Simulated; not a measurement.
`ClC(Cl)C(Cl)(Cl)Cl` + H₂ → `ClCC(Cl)(Cl)Cl` + HCl at 298.15 K and 1 bar (hydrogenolysis of a C–Cl bond).

Computed with an electronic-structure code on PBE0-D4/def2-TZVP structures; ΔE is electronic, products minus reactants. CBS: MP2 limit from def2 TZ/QZ plus the TZ coupled-cluster correction, frozen cores. This one scheme is used for every species.

| species | CCSD(T)/CBS energy (Eh) | H − E (kJ/mol) | S (J/(mol·K)) |
| --- | --- | --- | --- |
| `ClC(Cl)C(Cl)(Cl)Cl` | -2375.57380 | 99.5 | 382.0 |
| H₂ | -1.17544 | 35.1 | 130.4 |
| `ClCC(Cl)(Cl)Cl` | -1916.40771 | 122.1 | 356.9 |
| HCl | -460.38127 | 26.6 | 186.8 |

H − E and S are ideal-gas, rigid-rotor, harmonic terms from PBE0-D4/def2-TZVP. For small species the MP2-based limit differs from directly extrapolated CCSD(T) by up to some mEh (0.8 for H₂); such offsets cancel only in part. 1 Eh = 2625.50 kJ/mol, R = 8.31446 J/(mol·K).

Q: By hand: ΔE, ΔH, ΔS and ΔG.

A: ΔE = (-1916.40771) + (-460.38127) − (-2375.57380) − (-1.17544) = -0.03974 Eh = -104.3 kJ/mol. Δ(H − E) = 122.1 + 26.6 − 99.5 − 35.1 = 14.1, so ΔH = -90.2 kJ/mol. ΔS = 356.9 + 186.8 − 382.0 − 130.4 = 31.3 J/(mol·K). ΔG = -90.2 − 298.15 × (31.3)/1000 = -99.5 kJ/mol.

Q: By hand: the equilibrium constant, and the temperature at which ΔG would vanish if ΔH and ΔS stayed fixed.

A: log₁₀ K = −ΔG/(RT ln 10) = 17.4. ΔH and −TΔS have one sign here, so there is no such temperature.

ΔH outweighs TΔS. A doubt of 5 kJ/mol in ΔE shifts log₁₀ K by 0.9 here. These are equilibria of isolated gas molecules and say nothing of rates. Largest T1 diagnostic: 0.010 (customary marks: 0.02 for closed shells, 0.045 for open ones).

Wall-clock times of runs on species here (2 to 8 atoms): PBE0-D4/def2-TZVP relaxation (4 runs), 0.15 to 43 s each on 2 to 4 threads, plus one NVIDIA H100 GPU for one of the runs; PBE0-D4/def2-TZVP vibrational analysis (4 runs), 0.15 s to 3.3 min each on 2 to 4 threads, plus one NVIDIA H100 GPU for one of the runs. They ran on AMD EPYC 7R13 or Arm Neoverse V1 (where recorded). Some hosts and some GPUs were shared, so the times are rough. The program was a development build.
